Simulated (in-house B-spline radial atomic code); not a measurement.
Orbital energies and mean radii along the 34-electron series, configuration [Ar] 3d10 4s2 4p4. The effective charge is n√(-2ε), a non-relativistic measure. Computed with a B-spline radial code for spherical atoms: Dirac-Hartree-Fock, average of the configuration, finite nuclei.

```json
{"ion": "No68+", "Z": "102", "energy of 4s1/2 (Eh)": "-212.44", "mean radius of 4s1/2 (bohr)": "0.24662", "energy of 3s1/2 (Eh)": "-439.63", "mean radius of 3s1/2 (bohr)": "0.12328", "energy of 3p1/2 (Eh)": "-424.05", "mean radius of 3p1/2 (bohr)": "0.11503", "effective charge of 4s1/2": "82.45"}
{"ion": "Lr69+", "Z": "103", "energy of 4s1/2 (Eh)": "?", "mean radius of 4s1/2 (bohr)": "?", "energy of 3s1/2 (Eh)": "?", "mean radius of 3s1/2 (bohr)": "?", "energy of 3p1/2 (Eh)": "?", "mean radius of 3p1/2 (bohr)": "?", "effective charge of 4s1/2": "?"}
{"ion": "Rf70+", "Z": "104", "energy of 4s1/2 (Eh)": "-225.32", "mean radius of 4s1/2 (bohr)": "0.23907", "energy of 3s1/2 (Eh)": "-466.01", "mean radius of 3s1/2 (bohr)": "0.11944", "energy of 3p1/2 (Eh)": "-449.93", "mean radius of 3p1/2 (bohr)": "0.11126", "effective charge of 4s1/2": "84.914"}
{"ion": "Db71+", "Z": "105", "energy of 4s1/2 (Eh)": "?", "mean radius of 4s1/2 (bohr)": "?", "energy of 3s1/2 (Eh)": "?", "mean radius of 3s1/2 (bohr)": "?", "energy of 3p1/2 (Eh)": "?", "mean radius of 3p1/2 (bohr)": "?", "effective charge of 4s1/2": "?"}
{"ion": "Sg72+", "Z": "106", "energy of 4s1/2 (Eh)": "-238.76", "mean radius of 4s1/2 (bohr)": "0.2318", "energy of 3s1/2 (Eh)": "-493.61", "mean radius of 3s1/2 (bohr)": "0.11571", "energy of 3p1/2 (Eh)": "-477.04", "mean radius of 3p1/2 (bohr)": "0.10761", "effective charge of 4s1/2": "87.409"}
```

(1) Fill in the row of Lr69+.

(2) Fill in the row of Db71+.

(3) How does the screening of 4s1/2 change?

Answers

(1) energy of 4s1/2 (Eh): -218.81; mean radius of 4s1/2 (bohr): 0.24281; energy of 3s1/2 (Eh): -452.67; mean radius of 3s1/2 (bohr): 0.12134; energy of 3p1/2 (Eh): -436.84; mean radius of 3p1/2 (bohr): 0.11313; effective charge of 4s1/2: 83.678.

(2) energy of 4s1/2 (Eh): -231.97; mean radius of 4s1/2 (bohr): 0.2354; energy of 3s1/2 (Eh): -479.65; mean radius of 3s1/2 (bohr): 0.11756; energy of 3p1/2 (Eh): -463.32; mean radius of 3p1/2 (bohr): 0.10942; effective charge of 4s1/2: 86.157.

(3) Z less the effective charge goes from 19.55 at Z = 102 to 18.59 at Z = 106.

Time and hardware: 5 timed runs behind this took 0.41 to 0.58 s of wall time each (median 0.53 s), on one thread (processor not recorded).
